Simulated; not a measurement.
`CC(=O)CC(=O)c1ccccc1` and `O=C(CC(=O)C(F)(F)F)c1ccccc1` differ in one atom or group.

PBE0-D4/def2-TZVP geometries, multiplicity 1. Each molecule was computed in one conformer, which needn't be the lowest.

```json
{"property": "LUMO energy (PBE/def2-TZVPP) / eV", "`CC(=O)CC(=O)c1ccccc1`": "-2.86"}
{"property": "HOMO energy (B3LYP/def2-TZVPP) / eV", "`CC(=O)CC(=O)c1ccccc1`": "-7.14"}
{"property": "HOMO–LUMO gap (PBE/def2-TZVPP) / eV", "`CC(=O)CC(=O)c1ccccc1`": "2.93"}
{"property": "HOMO–LUMO gap (ωB97M-V/def2-TZVPP) / eV", "`CC(=O)CC(=O)c1ccccc1`": "9.78"}
{"property": "HOMO–LUMO gap (B3LYP/def2-TZVPP) / eV", "`CC(=O)CC(=O)c1ccccc1`": "4.97"}
{"property": "HOMO energy (ωB97M-V/def2-TZVPP) / eV", "`CC(=O)CC(=O)c1ccccc1`": "-9.70"}
```

Problem. What does the change do to each property? (Best estimate.)

Solution. The program gave:
```json
{"property": "LUMO energy (PBE/def2-TZVPP) / eV", "`O=C(CC(=O)C(F)(F)F)c1ccccc1`": "-3.04", "shift": "-0.18"}
{"property": "HOMO energy (B3LYP/def2-TZVPP) / eV", "`O=C(CC(=O)C(F)(F)F)c1ccccc1`": "-7.72", "shift": "-0.58"}
{"property": "HOMO–LUMO gap (PBE/def2-TZVPP) / eV", "`O=C(CC(=O)C(F)(F)F)c1ccccc1`": "3.27", "shift": "0.34"}
{"property": "HOMO–LUMO gap (ωB97M-V/def2-TZVPP) / eV", "`O=C(CC(=O)C(F)(F)F)c1ccccc1`": "9.94", "shift": "0.16"}
{"property": "HOMO–LUMO gap (B3LYP/def2-TZVPP) / eV", "`O=C(CC(=O)C(F)(F)F)c1ccccc1`": "5.37", "shift": "0.40"}
{"property": "HOMO energy (ωB97M-V/def2-TZVPP) / eV", "`O=C(CC(=O)C(F)(F)F)c1ccccc1`": "-10.03", "shift": "-0.33"}
```

With PBE0 the HOMO falls by 0.59 eV and the LUMO falls by 0.18 eV, so the gap widens by about 0.41 eV. PBE moves the HOMO by -0.51 eV and ωB97M-V by -0.33 eV.

B3LYP here is the variant with VWN-RPA as its local correlation; programs differ in this.

Positive LUMOs are unbound, so they and the gaps depend on the basis.

Wall times of runs on species here (22 atoms): PBE0-D4/def2-TZVPP single point (2 runs), 2.4 to 4.3 s each on one NVIDIA H100 GPU, with 4 to 11 threads; B97M-V/def2-TZVPP single point, 3.8 s on one NVIDIA H100 GPU, with 11 threads; wB97M-V/def2-TZVPP single point (2 runs), 4.5 to 9.5 s each on one NVIDIA H100 GPU, with 4 to 11 threads; PBE0-D4/def2-TZVP relaxation (2 runs), 22 to 36 s each on one NVIDIA H100 GPU, with 4 to 11 threads. The processor was AMD EPYC 7R13. The hosts and some GPUs were shared, so the times are rough. The program was a development build.
